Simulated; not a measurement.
`CC[Si](O)(F)F` → `F[Si]F` + `CCO` at 298.15 K and 1 bar (silylene formation by 1,1-elimination).

Calculated with an electronic-structure code (gas phase, PBE0-D4/def2-TZVP geometries, no zero-point term in ΔE). CCSD(T)/CBS is the MP2 limit (def2-TZVPP, def2-QZVPP) plus CCSD(T) − MP2 in def2-TZVPP, frozen cores. This one scheme is used for every species. Each species was taken in one conformer, which may not be the lowest.

```json
{"species": "`CC[Si](O)(F)F`", "CCSD(T)/CBS energy (Eh)": "-643.77545", "H − E (kJ/mol)": "250.7", "S (J/(mol·K))": "366.9"}
{"species": "`F[Si]F`", "CCSD(T)/CBS energy (Eh)": "-488.75686", "H − E (kJ/mol)": "23.6", "S (J/(mol·K))": "256.9"}
{"species": "`CCO`", "CCSD(T)/CBS energy (Eh)": "-154.88256", "H − E (kJ/mol)": "224.2", "S (J/(mol·K))": "269.4"}
```

H − E and S are ideal-gas, rigid-rotor, harmonic terms from PBE0-D4/def2-TZVP, for one conformer and one mirror image of each species. 1 Eh = 2625.50 kJ/mol, R = 8.31446 J/(mol·K).

By hand: ΔE, ΔH, ΔS and ΔG.

ΔE = (-488.75686) + (-154.88256) − (-643.77545) = 0.13603 Eh = 357.1 kJ/mol. Δ(H − E) = 23.6 + 224.2 − 250.7 = -2.9, so ΔH = 354.2 kJ/mol. ΔS = 256.9 + 269.4 − 366.9 = 159.4 J/(mol·K). ΔG = 354.2 − 298.15 × (159.4)/1000 = 306.7 kJ/mol.

By hand: the equilibrium constant, and the temperature at which ΔG would vanish if ΔH and ΔS stayed fixed.

log₁₀ K = −ΔG/(RT ln 10) = -53.7. ΔG = 0 at ΔH/ΔS = 2222 K.

The number of gas molecules changes by +1, which sets the sign of ΔS. A doubt of 5 kJ/mol in ΔE shifts log₁₀ K by 0.9 here. Other conformers and mirror images would add mixing entropy, several J/(mol·K) or more a flexible species. Modes under 60 cm⁻¹, often nearly free rotors, make the harmonic entropy too high. These are equilibria of isolated gas molecules and say nothing of rates. Largest T1 diagnostic: 0.015 (customary marks: 0.02 for closed shells, 0.045 for open ones).

Wall times of runs on species here (3 to 12 atoms): PBE0-D4/def2-TZVPP single point (3 runs), 0.65 to 3.4 s each; PBE0-D4/def2-TZVP relaxation (3 runs), 4.4 to 30 s each; MP2/def2-QZVPP single point (2 runs), 15 to 25 s each; PBE0-D4/def2-TZVP vibrational analysis (3 runs), 4.3 s to 3.2 min each. They ran on 2 to 4 threads of Arm Neoverse V2 (where recorded). Some hosts were shared with other jobs. The program was a development build.
